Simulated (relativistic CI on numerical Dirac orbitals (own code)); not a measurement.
# Th³⁺ (5f) in a crystal field

Calculated by Dirac-Coulomb-Breit CI, orbitals from a KLI potential per configuration, a model potential for QED, valence Slater integrals scaled by 0.75, one configuration in a parametric crystal field (own radial code).

Field parameters in Wybourne normalisation; cubic f-shell fields have B⁴₄ = √(5/14) B⁴₀ and B⁶₄ = −√(7/2) B⁶₀. The field is a parameter set, without covalency.

S is read from ⟨S²⟩ = S(S + 1).

Powder χT (cm³ K mol⁻¹) by Van Vleck's formula, with temperature-independent terms:

```
                                                                           Field    2 K    5 K   10 K   20 K   50 K  100 K  200 K  300 K
  D3d, B20 = 890, B40 = 2800, B43 = 4460, B60 = 1480, B63 = -120, B66 = 760 cm⁻¹  0.241  0.245  0.253  0.268  0.315  0.387  0.485  0.544
D3d, B20 = -2430, B40 = 80, B43 = 3900, B60 = 1550, B63 = -520, B66 = -1200 cm⁻¹  0.235  0.237  0.241  0.249  0.273  0.312   0.39  0.461
                          D3h, B20 = 1010, B40 = -620, B60 = 330, B66 = 470 cm⁻¹  0.554  0.556   0.56  0.567  0.588  0.624  0.692  0.739
                            D3h, B20 = 390, B40 = 20, B60 = 430, B66 = -700 cm⁻¹  0.562  0.568   0.58  0.602  0.666  0.734  0.781  0.796
          D4h, B20 = 1640, B40 = -900, B44 = 2840, B60 = -1060, B64 = -1140 cm⁻¹  0.402  0.404  0.406   0.41  0.424  0.446   0.49  0.536
                                                  Oh, B40 = 5530, B60 = 570 cm⁻¹  0.122  0.124  0.127  0.133  0.152  0.184  0.247   0.31
```

(1) For D4h, B20 = 1640, B40 = -900, B44 = 2840, B60 = -1060, B64 = -1140 cm⁻¹: what effective moment follows at 300 K?

## Answers

(1) μ_eff = √(8χT) = 2.07 μB. The LS value g√(J(J + 1)) of the free ion's 2F°_5/2 level is 2.54 μB.
